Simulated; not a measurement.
Fr84+, 3 electrons, occupied as [He] 2s1 (the NIST ground configuration).

Calculated with a radial shooting solver on a logarithmic mesh with Libxc functionals: Dirac Kohn-Sham, PBE, spin-unpolarised, spherical densities, point nucleus.

Energy parts (eV):
| part | energy |
|---|---|
| total | -259369.70 |
| kinetic | 337414.50 |
| electron-nucleus | -599705.82 |
| Hartree | 4975.37 |
| exchange-correlation | -2053.74 |

Orbitals (lengths in bohr, moments of r in powers of bohr; r(max) is where P^2 peaks):
orbital  occ.  eigenvalue (eV)    r(max)      <r^2>      <r>  small-component weight
1s1/2       2        -113183.3  0.008920  0.0003022  0.01472                1.13e-01
2s1/2       1        -28576.25   0.05132   0.004162  0.05891                2.84e-02

The highest occupied level is 2s1/2 at -28576 eV. For comparison, the ionisation energy in NIST's Atomic Spectra Database is 28683.4 eV (theoretical). In exact Kohn-Sham theory the highest level is minus the ionisation energy, but local and semilocal functionals leave it too shallow, through self-interaction and a potential that decays too fast; potentials with the right tail come closer. The density falls to 0.001 e/bohr^3 at r = 0.23 bohr.

Beside tabulated values, note that spin-unpolarised runs miss the spin-polarisation part of the exchange energy of open shells.

Timing: the calculation behind this took 0.02 s (wall time) on one thread (processor not recorded).
